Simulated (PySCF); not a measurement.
H$_{4}$Al$_{2}$F$_{4}$N$_{2}$, singlet, geometry from GFN2-xTB (such geometries of metal compounds can be far from the true shape).

Here is a job for PySCF.
```python
from pyscf import gto, scf, dft

mol = gto.M(
    atom='''
Al    1.339603   -0.037544   -0.022902
Al   -1.339603    0.037544    0.022902
N     0.038978    1.403019   -0.020033
H     0.041657    2.001721   -0.844829
H     0.070192    2.024234    0.787344
F     2.126853   -0.038813    1.419935
F     2.075949   -0.078974   -1.491787
N    -0.038978   -1.403019    0.020033
H    -0.070192   -2.024234   -0.787344
H    -0.041657   -2.001721    0.844829
F    -2.075949    0.078974    1.491787
F    -2.126853    0.038813   -1.419935
''',
    basis='sto-3g',
    charge=0,
    spin=0,
    verbose=4,
)

mf = dft.RKS(mol)
mf.xc = 'wb97x'
mf = mf.density_fit(auxbasis='def2-universal-jkfit')
mf.kernel()
```

Task: Estimate the HOMO energy that DF-WB97X/STO-3G run with PySCF returns for this input.

Result: -6.06 eV

Task: Predict the nuclear repulsion energy from DF-WB97X/STO-3G.

Result: 581.3283 Eh

Task: Estimate the Mulliken (on the basis functions themselves) charges in atom order that DF-WB97X/STO-3G returns for this input.

Result: Al1 0.94, Al2 0.94, N3 -0.62, H4 0.18, H5 0.18, F6 -0.33, F7 -0.33, N8 -0.62, H9 0.18, H10 0.18, F11 -0.33, F12 -0.33

Task: Predict the total energy from DF-WB97X/STO-3G.

Result: -983.3254 Eh

Task: What dipole moment does DF-WB97X/STO-3G give?

Result: 0.00 D

Task: Predict the HOMO-LUMO gap from DF-WB97X/STO-3G.

Result: 15.81 eV
